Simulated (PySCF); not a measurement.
CH3BO, charge -1, doublet, geometry from GFN2-xTB (a state made from the parent by changing its charge; the spin is typed, not shown lowest). Base run: HF/6-311G** in PySCF.

Input for PySCF:
```python
from pyscf import gto, scf

mol = gto.M(
    atom='''
B    -1.23168269   -0.14355173   -0.44830487
H    -1.75682116   -0.54712582    0.58014082
H    -1.61456931    0.98335581   -0.71417730
H    -1.47745118   -0.89102625   -1.38148987
O     1.10898769    0.14207530    0.67742759
C     0.35589228    0.00599207   -0.27706167
''',
    basis='6-311g**',
    charge=-1,
    spin=1,
    verbose=3,
)

mf = scf.UHF(mol)
mf.kernel()
```

Variants of this job, named by their change:

```csv
change,ΔE vs base (µEh),fitting functions
base,0.0,-
only_dfj = on; auxbasis = def2-universal-jfit,-66.0,180
auxbasis = even-tempered beta=3.0,39.1,336
auxbasis = cc-pvtz-jkfit,56.0,327
auxbasis = cc-pvqz-jkfit,12.9,471
"exchange = seminumerical (SGX) (with mf = sgx.sgx_fit(mf, auxbasis='def2-universal-jfit'); with mf.with_df.dfj = True)",-61.5,180
auxbasis = def2-svp-ri,-3492,186
auxbasis = even-tempered beta=1.6,13.5,728
auxbasis = def2-tzvp-ri,21.4,273
auxbasis = even-tempered beta=2.0,23.2,484
```

A fitting set is made for a task (jfit for Coulomb, jkfit for Coulomb and exchange, ri for correlation) and for a family of orbital bases.

Open shells are given as the SCF converged; they aren't shown to be the lowest states, and a large step between rows can be another state.
